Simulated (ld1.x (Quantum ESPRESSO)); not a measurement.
# LDA (PZ) RRKJ dataset for Pa (Z = 91), fully relativistic all-electron reference.

Pa (Z = 91), norm-conserving RRKJ (Kleinman–Bylander form), made with ld1.x (Quantum ESPRESSO) 7.5 (LDA (PZ), fully relativistic). Core [Xe] 4f14 5d10, reference 5f2 6s2 6p6 6d1 7s1.5 7p0.5. Waves: 6s (bound): rc 2.65 bohr; 6d (bound): rc 2.40 bohr; 5f (bound): rc 1.35 bohr; 6p (bound): rc 3.20 bohr. Local part: the p channel. Core correction: none. rho0 = 0.02.

Open shells are filled in proportion to 2j + 1 (rel_dist='average').

Occupied shells without a wave of their own: 7p, 7s. They enter only through the test configuration that unscreens the potential.

All-electron outer shells of the reference configuration (LDA (PZ), scalar-relativistic, ld1.x):

```json
{"shell": "5p", "level (eV)": "-197.56", "outermost node (bohr)": "0.41", "outermost maximum (bohr)": "0.71"}
{"shell": "5d", "level (eV)": "-93.83", "outermost node (bohr)": "0.43", "outermost maximum (bohr)": "0.82"}
{"shell": "6s", "level (eV)": "-46.60", "outermost node (bohr)": "0.80", "outermost maximum (bohr)": "1.39"}
{"shell": "6p", "level (eV)": "-23.21", "outermost node (bohr)": "0.91", "outermost maximum (bohr)": "1.65"}
{"shell": "7s", "level (eV)": "-4.77", "outermost node (bohr)": "1.79", "outermost maximum (bohr)": "3.50"}
{"shell": "5f", "level (eV)": "-3.17", "outermost node (bohr)": "0.45", "outermost maximum (bohr)": "1.11"}
{"shell": "6d", "level (eV)": "-3.05", "outermost node (bohr)": "1.10", "outermost maximum (bohr)": "2.46"}
{"shell": "7p", "level (eV)": "-1.59", "outermost node (bohr)": "2.26", "outermost maximum (bohr)": "4.96"}
```

Problem. Is a potential produced?

Solution. No. ld1.x (Quantum ESPRESSO) 7.5 stopped with "run_pseudo: Errors in PS-KS equation": the pseudo-atom solver did not find the valence states with the expected number of nodes, which is the usual sign of a ghost state. Before that it printed "Warning: n=2, l=0 expected 1 nodes, found 2".

Cost: the calculation behind this lasted 0.83 s of wall time on one thread (processor not recorded).
